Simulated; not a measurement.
Be III, configuration 1s1.75 2p0.25 (fractional occupations, a model configuration).

Calculated with a radial shooting solver on a logarithmic mesh with Libxc functionals: non-relativistic Kohn-Sham, r2SCAN, spin-polarised, spherical densities, point nucleus; open shells are filled with parallel spins first; meta-GGA in the generalised Kohn-Sham scheme.

Energy parts (eV):
part                    energy
total                 -341.668
kinetic                340.690
electron-nucleus      -731.760
Hartree                104.546
exchange-correlation   -55.145

Orbitals (lengths in bohr, moments of r in powers of bohr; r(90%) holds 90 % of the orbital's charge):
| orbital | occ. | eigenvalue (eV) | r(90%) | <r^2> |
|---|---|---|---|---|
| 1s up | 1 | -145.0038 | 0.728 | 0.2228 |
| 1s down | 0.75 | -141.0313 | 0.735 | 0.2268 |
| 2p up | 0.25 | -19.5829 | 3.14 | 4.591 |

The highest occupied level is 2p up at -19.583 eV. Spin moment in Bohr magnetons: 0.5. The density falls to 0.001 e/bohr^3 at r = 2.46 bohr. Virial ratio -V/T = 2.00287. The spin density at the nucleus is 4.742 e/bohr^3 (1s 4.742), a Fermi contact field of 249 T. The electron density at the nucleus is 31.31 e/bohr^3. Summed over all electrons, <r^2> = 1.541 bohr^2, which gives a Langevin (diamagnetic) susceptibility term of -1.22 x 10^-6 cm^3/mol.

Run time: the run behind this took 0.06 s of wall time on one thread (processor not recorded).
